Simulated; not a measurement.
Intended: CS2, charge -1, doublet, at a GFN2-xTB geometry (a state made from the parent by changing its charge; the spin is typed, not shown lowest) (a gas-phase anion, which may not be bound at this level), CCSD/pcseg-1.

The input:
Input:
```yaml
crystal:
  periodic: [false, false, false]
  atoms:
    - {symbol: S, position_ang: [-1.51923977, 0.08486952, 0.11700503]}
    - {symbol: C, position_ang: [-0.01346990, -0.09837998, -0.46327954]}
    - {symbol: S, position_ang: [1.52429098, -0.04797703, 0.05672480]}
basis:
  gaussian:
    orbitals: pcseg-1.json
total_charge: -1
magnetization: {spin_polarized: true, initial_magnetization: 1}
correlation: {method: MP2.5}
```
The basis file holds pcseg-1 in the JSON format of the Basis Set Exchange.

What the program printed (banner, timings and long lists left out):

```
Error: YAML parse error: error: line 12 column 23: unknown variant `MP2.5`, expected one of mp2, rpa, ccsd, ccsd_t, bccd, bccd_t, ccsdt, ccsdt_q, ccsdt_q_b, ccsdtq, fci, sc_nevpt2, fic_nevpt4_sd, fic_mrcisd_q, fic_mrcisd_q_relaxed
  --> <input>:12:23
   |
10 | total_charge: -1
11 | magnetization: {spin_polarized: true, initial_magnetization: 1}
12 | correlation: {method: MP2.5}
   |                       ^ unknown variant `MP2.5`, expected one of mp2, rpa, ccsd, ccsd_t, bccd, bccd_t, ccsdt, ccsdt_q, ccsdt_q_b, ccsdtq, fci, sc_nevpt2, fic_nevpt4_sd, fic_mrcisd_q, fic_mrcisd_q_relaxed
```

Q: Why isn't this the intended calculation, and what should change?

A: The input asks for MP2.5, a different method from CCSD (MP2 plus half the third-order correction) and not one that the program accepts. The program stops before any SCF cycle: `Error: YAML parse error: error: line 12 column 23: unknown variant 'MP2.5', expected one of mp2, rpa, ccsd, ccsd_t, bccd, bccd_t, ccsdt, ccsdt_q, ccsdt_q_b, ccsdtq, fci, sc_nevpt2, fic_nevpt4_sd, fic_mrcisd_q, fic_mrcisd_q_relaxed`. Mend: ccsd.
```diff
 magnetization: {spin_polarized: true, initial_magnetization: 1}
-correlation: {method: MP2.5}
+correlation: {method: ccsd}
```
The mended run, with 11 core orbitals frozen, converges to -833.24128 Eh.
